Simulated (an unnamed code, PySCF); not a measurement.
Gas-phase reaction R1 + 0.5 R2 → P1, each structure at its B3LYP-D3(BJ)/def2-TZVP stationary point, reached from a drawn start (curvature not checked).
R1, OTi (SMILES [O]=[Ti]) (charge 0, multiplicity 3, Z-matrix in Å and degrees):
```
Ti
O 1 1.6125
```
P1, O2Ti (SMILES [O]=[Ti]=[O]) (charge 0, multiplicity 1, Z-matrix in Å and degrees):
```
Ti
O 1 1.6408
O 1 1.6408 2 111.95
```
R2: O2 (SMILES O=O), charge 0, multiplicity 3.

P less R. No zero-point or thermal terms; singlets are restricted closed shells; open shells are unrestricted; no spin–orbit coupling. The spin states of the d-block species are the ones drawn and need not be the lowest.

Frozen-core correlation throughout. CBS: X⁻³ extrapolation of the correlation energy, Hartree–Fock from the larger set.

Programs: the unnamed code with Gaussian orbitals; PySCF for M06-2X and the D3/D4 terms. Each number belongs to the level named beside it.

| level | reaction energy (kcal/mol) |
|---|---|
| PBE/def2-TZVPP | -87.07 |
| revPBE/def2-TZVPP | -84.17 |
| BHLYP-D4/def2-TZVPP | -59.62 |
| M06-2X/def2-TZVPP | -68.15 |
| CAM-B3LYP-D4/def2-TZVPP | -74.44 |
| MP2/CBS(def2-TZVPP, def2-QZVPP) | -101.86 |
| CCSD/def2-SVP | -62.18 |
| CCSD/def2-TZVPP | -67.11 |
| CCSD(T)/CBS(def2-TZVPP, def2-QZVPP) | [?] |

Problem. What belongs in the gaps?

Solution. 
- CCSD(T)/CBS(def2-TZVPP, def2-QZVPP), reaction energy (kcal/mol): -81.86
